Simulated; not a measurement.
CH₄BBrO (`COBBr`), relaxed with RKS PBE-D4/def2-SVP in the Gaussian-basis code of the program from a rough embedded geometry. The force threshold is 0.03 eV/Å; the program also tests the step.

Charge 0, multiplicity 1.

Start:

```xyz
8

C     0.036   -0.132   -1.033
O     0.000   -0.902    0.076
B     0.146   -0.033    1.280
Br   -1.474    0.561    2.197
H    -0.839    0.650   -1.053
H     0.998    0.467   -1.172
H    -0.087   -0.732   -1.974
H     1.220    0.120    1.679
```

Question: By how much does the energy fall, and how many steps does the optimiser take? (Estimate.)

Answer: the program gave: 1.09 eV, in 12 steps, 1 of them rejected.

Question: Which bonds change most? (An estimate is asked.)

Answer: The calculation gave: O2–B3 from 1.492 to 1.344 Å; C1–O2 from 1.351 to 1.424 Å; C1–H5 from 1.173 to 1.109 Å; B3–H8 from 1.156 to 1.216 Å.

Question: Give the relaxed structure. (An estimate is asked.)

Answer: the program gave:
```xyz
8

C     0.057   -0.049   -1.149
O    -0.645   -0.179    0.082
B    -0.064    0.053    1.272
Br   -1.137   -0.158    2.858
H    -0.435    0.731   -1.764
H     1.122    0.225   -0.991
H     0.003   -1.012   -1.696
H     1.099    0.389    1.388
```
